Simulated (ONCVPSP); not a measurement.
# Logarithmic derivatives: phosphorus (P), ONCV

```
Element                 : P
Generator               : ONCVPSP 4.0.1
Type                    : optimised norm-conserving Vanderbilt (ONCV)
Functional              : PBEsol
Relativity              : scalar-relativistic
Frozen core             : [Ne]
Valence charge          : 5
Reference configuration : 3s2 3p3
Partial waves           : 3s: rc 1.65 bohr, ncon 4, nbas 7, qcut 5.1 1/bohr, 2 projectors, debl 0.6 Ha; 3p: rc 1.45 bohr, ncon 4, nbas 9, qcut 6.3 1/bohr, 2 projectors, debl 3.1 Ha; d scattering state at 0.22 Ha: rc 1.35 bohr, ncon 5, nbas 8, qcut 7.9 1/bohr, 2 projectors, debl 1.2 Ha
Local potential         : polynomial inside 1.10 bohr (lpopt 2, dvloc0 2 Ha)
Core correction         : none
```

The phase is arctan(r·R′/R) of the radial function R(r), unwrapped; energies in Ha, scanned from -2 to 5 Ha. A pole is an energy at which the radial function vanishes at the test radius. The pseudo phase is shifted by a multiple of π to meet the all-electron one at the reference energy, and phase errors are pseudo minus all-electron; the curves can meet again beyond the range given. Levels narrower than the energy grid can be missing from the lists of poles.

Question: For each channel, where are the poles, and over which energies does the pseudopotential scatter like the atom?

Answer:

```
channel  radius (bohr)  reference energy (Ha)  poles, all-electron  poles, pseudo  unbroken range about the reference energy with phases within 0.05 rad  phase error 1 Ha above the reference energy (rad)
      s           1.68                  -0.51                 1.72           1.72                                                              below 3.6                                             -0.000
      p           1.47                  -0.20                 3.56           3.55                                                        the whole range                                             -0.001
      d           1.37                   0.22                 3.86           3.86                                                        the whole range                                             +0.000
```

Phases in the d channel:

```csv
E (Ha),all-electron,pseudo
-1.98,1.061,1.061
-1.80,1.032,1.032
-1.62,0.999,0.999
-1.44,0.961,0.961
-1.26,0.917,0.917
-1.08,0.864,0.864
-0.90,0.801,0.801
-0.72,0.726,0.726
-0.54,0.635,0.635
-0.36,0.523,0.523
-0.18,0.388,0.388
0.00,0.227,0.227
0.18,0.042,0.042
0.36,-0.158,-0.158
0.54,-0.359,-0.359
0.72,-0.546,-0.546
0.90,-0.711,-0.711
1.08,-0.850,-0.850
1.26,-0.965,-0.965
1.44,-1.059,-1.059
1.62,-1.138,-1.138
1.80,-1.203,-1.203
1.98,-1.259,-1.259
2.16,-1.306,-1.306
2.34,-1.348,-1.348
2.52,-1.384,-1.384
2.70,-1.416,-1.416
2.88,-1.446,-1.446
3.06,-1.472,-1.472
3.24,-1.497,-1.497
3.42,-1.520,-1.520
3.60,-1.541,-1.541
3.78,-1.562,-1.562
3.96,-1.582,-1.582
4.14,-1.602,-1.602
4.32,-1.621,-1.621
4.50,-1.641,-1.641
4.68,-1.661,-1.661
4.86,-1.682,-1.681
```

Timing: the ONCVPSP run behind this took 4 s (wall time) on one thread (processor not recorded).
